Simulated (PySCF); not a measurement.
C6H7N, charge +1, doublet, geometry from GFN2-xTB (a state made from the parent by changing its charge; the spin is typed, not shown lowest). Base run: M06L/STO-3G run with PySCF.

The PySCF input:
```python
from pyscf import gto, scf, dft

mol = gto.Mole()
mol.atom = '''
    N     2.244114   -0.288952    0.146351
    C     0.932114   -0.120019    0.060788
    C     0.325227    1.087390    0.524676
    C    -1.030799    1.250598    0.431162
    C    -1.828711    0.235465   -0.119260
    C    -1.249121   -0.957035   -0.579848
    C     0.104680   -1.142745   -0.496639
    H     2.683928   -1.140505   -0.179370
    H     2.839177    0.429350    0.539562
    H     0.950896    1.859974    0.945840
    H    -1.492489    2.161226    0.780538
    H    -2.897328    0.373060   -0.188951
    H    -1.877048   -1.727364   -1.000284
    H     0.563729   -2.054997   -0.847063
'''
mol.basis = 'sto-3g'
mol.charge = 1
mol.spin = 1
mol.verbose = 4
mol.build()

mf = dft.UKS(mol)
mf.xc = 'm06l'
mf.kernel()
```

Variants of this job, named by their change:

| change | ΔE vs base (µEh) | grid points | electrons on the grid |
|---|---|---|---|
| base | 0.0 | 167272 | 49.00001 |
| grids.level = 1 | 4188 | 53504 | 49.00003 |
| grids.radi_method = delley | -1.4 | 178248 | 49.00001 |
| grids.atom_grid = (30, 110) | 6842 | 34440 | 48.99963 |
| grids.prune = dft.gen_grid.sg1_prune | 128 | 74416 | 49.00008 |
| grids.level = 5 | 22.6 | 464768 | 49.00000 |
| small_rho_cutoff = 0 | 0.0 | 167272 | 49.00001 |
| grids.atom_grid = (150, 974) | 23.9 | 1127040 | 49.00000 |
| grids.prune = off | 0.1 | 264256 | 49.00001 |
| grids.becke_scheme = stratmann | 3.9 | 167272 | 49.00001 |
| grids.level = 2 | -33.1 | 115848 | 49.00000 |

Open shells are given as the SCF converged; they aren't shown to be the lowest states, and a large step between rows can be another state.
